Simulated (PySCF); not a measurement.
A database entry of computed molecular properties.

```json
{
 "formula": "C4H11BO3",
 "smiles": "CCOB(OC)OC",
 "inchi": "InChI=1S/C4H11BO3/c1-4-8-5(6-2)7-3/h4H2,1-3H3",
 "charge": 0,
 "multiplicity": 1,
 "geometry_level": "PBE0-D3(BJ)/def2-SVP",
 "atoms_angstrom": [
  ["C", 2.538, 0.554, 0.089],
  ["C", 1.737, -0.29, -0.878],
  ["O", 0.612, -0.869, -0.252],
  ["B", -0.545, -0.169, -0.104],
  ["O", -1.6, -0.732, 0.546],
  ["C", -1.491, -2.003, 1.13],
  ["O", -0.652, 1.094, -0.604],
  ["C", -1.845, 1.821, -0.472],
  ["H", 1.942, 1.412, 0.435],
  ["H", 2.838, -0.04, 0.966],
  ["H", 3.448, 0.941, -0.394],
  ["H", 1.419, 0.32, -1.74],
  ["H", 2.349, -1.122, -1.262],
  ["H", -1.021, -2.729, 0.448],
  ["H", -0.89, -1.97, 2.055],
  ["H", -2.502, -2.353, 1.387],
  ["H", -2.613, 1.464, -1.179],
  ["H", -2.261, 1.744, 0.545],
  ["H", -1.633, 2.877, -0.694]
 ],
 "electronic_structure_code": "PySCF",
 "results": {
  "PBE0-D3(BJ)/def2-SVP geometry optimisation, gas phase": {
   "point_group": "C1",
   "rotational_constants_GHz": [2.399, 1.567, 1.041]
  },
  "B3LYP/def2-SVPD ground state and vertical TDDFT (core frozen in the response)": {
   "dipole_D": 0.2,
   "homo_eV": -7.9,
   "lumo_eV": 0.2,
   "S1_eV": 7.2,
   "strongest_line_of_6_singlets_eV": 7.96,
   "polarisability_au": 76.5,
   "r2_bohr2_about_centre_of_nuclear_charge": 1199.4,
   "singlets_eV_and_f": [
    [7.2, 0.003],
    [7.24, 0.007],
    [7.96, 0.035],
    [7.97, 0.001],
    [8.05, 0.019],
    [8.08, 0.015]
   ]
  }
 }
}
```

The polarisability is 11.33 Å³ as a volume (1 au = 0.148185 Å³), or 1.19 au for each of the 64 electrons. The principal polarisabilities are 64.9, 80.1 and 84.4 au; their mean is the isotropic value.

For the geometry optimisation (PBE0-D3(BJ)/def2-SVP), rough CPU time on one thread of a shared machine: about 2.6 min.

Conformer computed: `[CH3:1][CH2:2][O:3][B:4]([O:5][CH3:6])[O:7][CH3:8]`: C1–C2–O3–B4 83°, C2–O3–B4–O5 -178°, O3–B4–O5–C6 3°, O3–B4–O7–C8 179°.

One conformer stands for the species.

Wall-clock times with 19 atoms in the input: TDDFT B3LYP/def2-SVPD, 2.4 min; PBE0-D3(BJ)/def2-SVP geometry optimisation, 2.7 min. They ran on one thread (processor not recorded). The times give a sense of scale, and aren't a controlled comparison.
